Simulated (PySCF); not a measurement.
**Structure from NMR data**

An unknown has the formula C7H10Si. Its calculated NMR data are:

$^{1}$H NMR (400 MHz, computed): δ 6.24 (m, 1H), 4.83 (m, 1H), 4.48 (m, 1H), 2.31 (m, 1H), 2.28 (s, 3H), 1.35 (d, 3H).

$^{13}$C{$^{1}$H} NMR (computed): δ 160.9 (C), 143.8 (CH), 103.0 (C), 83.2 (C), 35.6 (CH), 19.8 (CH3), 6.1 (CH3).

[PySCF 2.14: GIAO PBE0/pcSseg-1 shieldings; coordinates at the GFN2-xTB level; no solvent model; one conformer; non-relativistic Hamiltonian; fast rotation and ring inversion assumed for equivalent nuclei]

Shifts are taken against calculated references (same method and geometry level): TMS for $^{1}$H (σref 31.72) and $^{13}$C (σref 186.93).

Task: Which candidate is it?
A. CC#CC1=C[SiH2][C@H]1C
B. C#CC(C)(C#C)[SiH2]C
C. C=C(C)C1=CC=C[SiH2]1
D. C#C[C@@]1(C=C)[SiH2][C@@H]1C
E. Cc1ccccc1[SiH3]
F. C#C[C@@H]1CC[Si@H]1C=C

Result: A. 

The formula gives 4 degrees of unsaturation (1 ring in the answer). 7 carbon signals for 7 carbons: no two carbons are equivalent. Carbon types of the structure: 3 × C, 2 × CH, 2 × CH3, leaving 2 H on heteroatoms. δC 160.9: fully substituted alkene carbon; as expected for a trigonal carbon in a double bond. δC 143.8: alkene CH; the olefinic region. δC 103.0, 83.2: alkyne carbon; the triple bond shields along its axis, which puts it between sp3 and sp2 carbons. δC 6.1: propargylic methyl carbon; saturated and bonded to C and H only. δH 2.31: hydrogen on an allylic sp3 CH bonded to Si; allylic position.

The others: Cc1ccccc1[SiH3] has carbons computed at 150.2, 142.7, 136.7, 134.6, 134.1, 130.4, 25.2, with a different DEPT pattern; C=C(C)C1=CC=C[SiH2]1 would give 7 signals for carbon-bound and other non-exchanging H, not 6; C#C[C@@]1(C=C)[SiH2][C@@H]1C would give 8 signals for carbon-bound and other non-exchanging H, not 6; C#CC(C)(C#C)[SiH2]C would give 5 carbon signals, not 7; C#C[C@@H]1CC[Si@H]1C=C would give 10 signals for carbon-bound and other non-exchanging H, not 6.

Shifts are as computed. Against solution values, carbons near 30 ppm lie about +3 ppm off and those near 130 ppm about +5 ppm. Of 1211 compounds with measured shifts, 218 miss one by over three times the rms of a fit or turn the order of signals round; such compounds aren't used in these exercises. No couplings were computed; multiplicities are counted from neighbouring protons, with m where these are inequivalent, close in shift, in a saturated or five-membered ring or joined by F or P, and br s for small geminal =CH2 splittings.

Cost: 6 timed runs behind this (PBE0/pcSseg-1 NMR shielding; inputs of 18 atoms) needed 19 to 94 s of wall time each (median 54 s), on one thread of various AMD EPYC, Arm Neoverse and Intel Xeon processors. The hosts were shared with other jobs.
